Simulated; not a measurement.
`[SiH3][GaH][CH]=S` + H₂ → `[SiH3][GaH2]` + `C=S`  (hydrogenolysis of a Ga–C bond)

Calculated with an electronic-structure code (gas phase, PBE0-D4/def2-TZVP geometries, no zero-point term in ΔE). CCSD(T)/CBS adds triple-zeta CCSD(T) − MP2 to the extrapolated MP2 energy (def2 sets, frozen cores). This one scheme is used for every species. DFT in def2-TZVPP. For Ga outer-core shells are correlated without core-valence functions, which leaves a few kJ/mol of doubt a bond. Scalar relativity is left out up to krypton. Each species was taken in one conformer, which may not be the lowest. Close contacts that the SMILES don't draw, and that count in the energies: S···Ga 2.59 Å in `[SiH3][GaH][CH]=S`.

```json
{"level": "r2SCAN0-D4", "ΔE (kJ/mol)": "0.3"}
{"level": "PBE0", "ΔE (kJ/mol)": "-8.2"}
{"level": "CAM-B3LYP", "ΔE (kJ/mol)": "-21.4"}
{"level": "LC-ωPBE", "ΔE (kJ/mol)": "-15.2"}
```

Question: What does CCSD(T)/CBS give? (Estimate.)

Answer: the program gave: +4.0 kJ/mol. The listed levels differ from it by -3.7, -12.2, -25.4, -19.2 kJ/mol.

Largest T1 diagnostic among the species: 0.018.

At CCSD(T), def2-SVP lies −17.1 kJ/mol from the extrapolated value and def2-TZVPP −5.4 kJ/mol. From BLYP to BHLYP (50 % exact exchange), in def2-TZVPP and without D4, ΔE moves by −11.3 kJ/mol.

CCSD(T)/CBS has its own doubt, a few kJ/mol and more with outer-core shells, so smaller differences from it don't rank the levels.

Wall times of runs on species here (2 to 9 atoms): CCSD(T)/def2-SVP single point (4 runs), 0.1 to 4.4 s each; PBE0-D4/def2-TZVP vibrational analysis (4 runs), 0.15 s to 2.1 min each. They ran on 2 to 4 threads of Arm Neoverse V1 or Intel Xeon Platinum 8259CL (where recorded). Some hosts were shared, so the times are rough. The program was a development build.
